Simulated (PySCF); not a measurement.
Dipole moment and polarisability of ZnMe2(NMe3)2

Species: ZnMe2(NMe3)2, C8H24N2Zn (singlet state).
Structure used (PBE0-D3(BJ)/def2-SVP), in Å, numbered top down from 1:
```xyz
35
C8H24N2Zn angstrom
Zn     0.8735    0.0007    0.6501
C      0.2264   -0.0316    2.5501
H      0.4017   -1.0129    3.0289
H     -0.8509    0.1818    2.6811
H      0.7658    0.6993    3.1790
C      2.5145    0.0373   -0.5063
H      3.0339    1.0121   -0.4543
H      2.3297   -0.1522   -1.5802
H      3.2621   -0.7095   -0.1842
N     -0.2944    1.8284   -0.2039
C     -1.7243    1.7092    0.0052
C      0.2666    2.8744    0.6370
C      0.0251    2.0628   -1.6006
H     -2.2609    2.6532   -0.2229
H     -1.9238    1.4333    1.0502
H     -2.1347    0.9224   -0.6446
H      0.0419    2.6624    1.6913
H      1.3598    2.8966    0.5182
H     -0.1389    3.8735    0.3766
H      1.1150    2.0932   -1.7303
H     -0.3639    1.2422   -2.2195
H     -0.4081    3.0151   -1.9699
N     -0.2772   -1.8318   -0.2223
C     -1.5230   -2.0700    0.4838
C     -0.4863   -1.7214   -1.6522
C      0.6937   -2.8710    0.0825
H     -1.9912   -3.0300    0.1832
H     -2.2354   -1.2590    0.2779
H     -1.3369   -2.0883    1.5657
H     -1.2267   -0.9362   -1.8643
H      0.4575   -1.4489   -2.1455
H     -0.8590   -2.6681   -2.0955
H      1.6369   -2.6620   -0.4405
H      0.8971   -2.8801    1.1634
H      0.3301   -3.8749   -0.2183
```

Level: CAM-B3LYP/def2-SVPD (PySCF), static field, nuclei fixed, core orbitals frozen in the response. The polarisability tensor in these axes (au):

```
x   141.18   0.02  -3.70
y     0.02 152.43  -0.01
z    -3.70  -0.01 143.31
```

Question: Diagonalise the tensor; give its mean and Δα, where Δα² is half the sum of the squared differences of the eigenvalues.

Answer: Principal values 138.40, 146.10 and 152.43 au; mean 145.64 au = 21.58 Å³ = 24.01 × 10⁻⁴⁰ C²·m²/J; Δα = 12.17 au (8 % of the mean).

Question: What is the dipole moment, and where does it point?

Answer: (-3.29, -0.01, -2.46) D, 4.11 D in size, pointing from the negative to the positive side. Measured along this direction, the outermost atoms are H5 and H9 at the negative end and H30 and H16 at the positive end.

Question: In a dilute gas of rigid molecules at 298 K, how does the orientational term μ²/3kT compare with the electronic polarisability?

Answer: In Gaussian units μ²/3kT = 136.70 Å³ against 21.58 Å³, a ratio of 6.33; the Debye molar polarisation (4π/3)N_A(α + μ²/3kT) is 399.3 cm³/mol, leaving out the vibrational part.

Question: What would n − 1 = 2πNα be for an ideal gas of these molecules at 400 K and 1 atm, electronic part alone?

Answer: N = p/kT = 1.8347 × 10¹⁹ cm⁻³, so n − 1 = 2π × N × 21.58 × 10⁻²⁴ cm³ = 2488 × 10⁻⁶ at long wavelengths.

Question: Find the Langevin capture rate constant for H3+ (3.023 u) meeting this molecule (212.123 u), k = 2.342 × 10⁻⁹ cm³/s × √(α in Å³ / reduced mass in u).

Answer: The reduced mass is 2.98 u, so k = 6.30 × 10⁻⁹ cm³/s. The formula leaves out the permanent dipole, which adds to the capture rate.

Question: Give the eigenvalues of the traceless quadrupole moment Θ = ½Σq(3rr − r²1), origin at the centre of nuclear charge.

Answer: -11.01, -3.35, 14.36 D·Å. The values depend on the origin, since the dipole doesn't vanish. The electronic extent ⟨r²⟩ about the same centre is 2515 bohr², a root-mean-square distance of 2.46 Å for the 116 electrons.

Question: Along which axes do the principal values lie, and how far do the nuclei extend along each?

Answer: Largest value along (0.00, 1.00, 0.00), where the nuclei span 7.75 Å; middle along (-0.60, 0.00, 0.80), 5.32 Å; least along (0.80, 0.00, 0.60), 4.62 Å. The response follows the extents in order.

Isolated species at its PBE0-D3(BJ)/def2-SVP geometry, gas phase.

The TDDFT CAM-B3LYP/def2-SVPD run behind this (35 atoms in its input) took 6.1 min of wall time on 2 threads of Intel Xeon Platinum 8259CL, with a peak memory of 4.3 GiB. The host was shared with other jobs, which can slow a run.
